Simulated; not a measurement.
Results of a calculation; reference values are marked as such.
Hs I, configuration [Rn] 5f13.5 6d6.5 7s1.5 7p0.5 (fractional occupations, a model configuration).

Code: a radial shooting solver on a logarithmic mesh with Libxc functionals. Model: Dirac Kohn-Sham, LDA (Slater exchange, Perdew-Wang correlation), spin-unpolarised, spherical densities, finite nucleus; open shells fill j = l - 1/2 first; Fermi nuclear charge, rms radius 5.97 fm (estimated from 0.836 A^(1/3) + 0.57 fm).

Energy parts (hartree):
| part | energy |
|---|---|
| total | -42840.0425 |
| kinetic | 58788.2285 |
| electron-nucleus | -116467.6598 |
| Hartree | 15471.2033 |
| exchange-correlation | -631.8145 |

Orbitals (lengths in bohr, moments of r in powers of bohr; r(90%) holds 90 % of the orbital's charge):
orbital	occ.	eigenvalue (hartree)	r(90%)	<1/r>
1s1/2	2	-6370.635	0.0199	169.7
2s1/2	2	-1271.634	0.0695	44.86
2p1/2	2	-1237.129	0.0590	45.26
2p3/2	4	-912.9156	0.0759	27.52
3s1/2	2	-337.0223	0.169	15.87
3p1/2	2	-320.2753	0.161	15.88
3p3/2	4	-242.5607	0.193	11.15
3d3/2	4	-216.1364	0.171	11.06
3d5/2	6	-202.2391	0.179	10.30
4s1/2	2	-94.07337	0.351	6.781
4p1/2	2	-85.98461	0.349	6.699
4p3/2	4	-64.16786	0.407	5.082
4d3/2	4	-51.47635	0.405	4.916
4d5/2	6	-47.81713	0.421	4.645
4f5/2	6	-31.10837	0.405	4.427
4f7/2	8	-30.04850	0.412	4.326
5s1/2	2	-23.41470	0.687	3.125
5p1/2	2	-19.87593	0.706	3.021
5p3/2	4	-13.78880	0.825	2.391
5d3/2	4	-8.61443	0.898	2.183
5d5/2	6	-7.73453	0.936	2.071
6s1/2	2	-3.90081	1.45	1.354
6p1/2	2	-2.70168	1.58	1.238
5f5/2	6	-1.75697	1.20	1.659
5f7/2	7.5	-1.58925	1.24	1.614
6p3/2	4	-1.55766	1.95	0.9646
7s1/2	1.5	-0.30541	4.05	0.4632
6d3/2	4	-0.27050	3.00	0.6719
6d5/2	2.5	-0.19552	3.33	0.6131
7p1/2	0.5	-0.10624	5.59	0.3475
7p3/2	0	-0.04219	7.89	0.2475

The highest occupied level is 7p1/2 at -2.891 eV. The density falls to 0.001 e/bohr^3 at r = 4.68 bohr. The electron density at the nucleus is 2.448e+07 e/bohr^3. Summed over all electrons, <r^2> = 85.64 bohr^2, which gives a Langevin (diamagnetic) susceptibility term of -67.8 x 10^-6 cm^3/mol.

The run behind this took 0.19 s of wall time on one thread (processor not recorded).
